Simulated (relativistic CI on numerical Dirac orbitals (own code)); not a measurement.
## U89+: sensitivity of the levels to the model

Base calculation: Dirac-Coulomb-Breit CI, KLI orbitals optimised for each configuration, a model potential for QED, unscaled Slater integrals.

Configurations in the expansion (outside the closed core 1s2): 2s, 2p, 3s, 3p, 3d, 4s, 4p, 4d, 4f, 5s, 5p, 5d, 5f, 5g. Levels of other configurations are missing.

Variants: (1) valence Slater integrals scaled by 0.9; (2) QED terms removed; (3) non-relativistic limit. Shifts of the energy above 2s 2S_1/2, in eV, for the lowest level and the first level of each name with at least 55 % of one term (blank where a level changes its place among those of its configuration and J or its character, or is not in the variant):

```
     Level     Base  Δ(1)   Δ(2)     Δ(3)
 2s 2S_1/2      0.0   0.0    0.0      0.0
2p 2P°_1/2    284.2   0.0  +39.5   -112.2
2p 2P°_3/2   4466.3   0.0  +39.0  -4294.2
 3s 2S_1/2  18786.6   0.0  +34.9  -3303.2
3p 2P°_1/2  18860.1   0.0  +46.7  -3328.5
3p 2P°_3/2  20110.5   0.0  +46.3  -4578.9
 3d 2D_3/2  20121.4   0.0  +49.1  -4569.0
 3d 2D_5/2  20439.2   0.0  +48.5  -4886.8
 4s 2S_1/2  25144.9   0.0  +43.3  -4263.4
4p 2P°_1/2  25173.9   0.0  +48.2  -4272.5
4p 2P°_3/2  25695.4   0.0  +48.0  -4793.9
 4d 2D_3/2  25700.2   0.0  +49.1  -4790.1
4f 2F°_5/2  25835.3   0.0  +49.3  -4924.8
 4d 2D_5/2  25835.4   0.0  +48.9  -4925.4
4f 2F°_7/2  25899.6   0.0  +49.1  -4989.0
 5s 2S_1/2  28004.8   0.0  +46.2  -4629.3
5p 2P°_1/2  28019.0   0.0  +48.7  -4633.5
5p 2P°_3/2  28282.8   0.0  +48.6  -4897.2
 5d 2D_3/2  28285.3   0.0  +49.1  -4895.4
5f 2F°_5/2  28354.6   0.0  +49.2  -4964.4
 5d 2D_5/2  28354.6   0.0  +49.0  -4964.7
 5g 2G_7/2  28387.6   0.0  +49.2  -4997.4
```

At this charge energies of transitions that change n are usually good to better than 1 %, and those within a shell (Δn = 0) to a few per cent.

Ionisation energy from one configuration of each of the two ions, the ground ones as tabulated or assumed: base 32834.3 eV; QED terms removed 32883.6 eV. The NIST ASD value (theoretical) is 32836.5 ± 0.6 eV.

Run times: 4 timed runs behind this took 0.23 to 0.99 s of wall time each, on one thread (processor not recorded).
